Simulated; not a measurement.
A geometry optimisation was started from the structure below. [germylsilane]+ (intended: bonds 3 Ge–H, 1 Ge–Si, 3 H–Si), flat 2D drawing taken as the geometry.

```xyz
8

Si    -1.1694     0.0001     0.0000
Ge     1.1592     0.0001     0.0000
H     -2.6328     0.0001     0.0000
H     -1.1694     1.4624     0.0000
H     -1.1694    -1.4635     0.0000
H      2.6634     0.0001     0.0000
H      1.1592    -1.5011     0.0000
H      1.1592     1.5018     0.0000
```
Charge +1, spin multiplicity 2.

The numbers are results of r2SCAN/def2-TZVP, unrestricted, not measurements.

After 40 energy evaluations the energy has fallen by 88.0 kcal/mol and it ends as separated H3Si + GeH3 (closest contact H5···H7 15.0 Å, total charge +1). Against the intended bonding: No longer counted as bonds: Si1–Ge2 (2.33 → 16.54 Å). The end point (C2v): no bound minimum reached, the pieces drift apart (imaginary modes left, in cm⁻¹: 26i, 14i, 13i; the symmetry of the start may hold them in an orientation that does not bind).

Final geometry:
```xyz
8

Si    -8.2684    -0.0012     0.0000
Ge     8.2684     0.0012     0.0000
H     -9.7372    -0.0041     0.0000
H     -7.5343     1.2715     0.0000
H     -7.5293    -1.2710     0.0000
H      9.7830    -0.0015     0.0000
H      7.5066    -1.3085     0.0000
H      7.5111     1.3135     0.0000
```

Another start of this set ends 18.4 kcal/mol lower at this level (the intended structure, bonds 3 Ge–H, 1 Ge–Si, 3 H–Si; C3v). At the end point <S²> = 0.76. The dipole (12.6 D) is far too small for the charge to sit on one piece: r2SCAN spreads it over both (delocalisation error), so they repel each other and the energy keeps falling as they part. A cation and a neutral radical would not repel at long range. The same error puts the end point too low, so the 18.4 kcal/mol is not a dissociation energy. Distances between the pieces and their soft modes are only loosely converged. Bonds are judged by distance (1.2 times the sum of covalent radii, 1.32 for bridging hydrogen, 1.5 where pieces are held stiffly; atoms across a flat four-ring of two O, N, S or halogen bridges, and doubly bridged s-block atoms, are not joined).
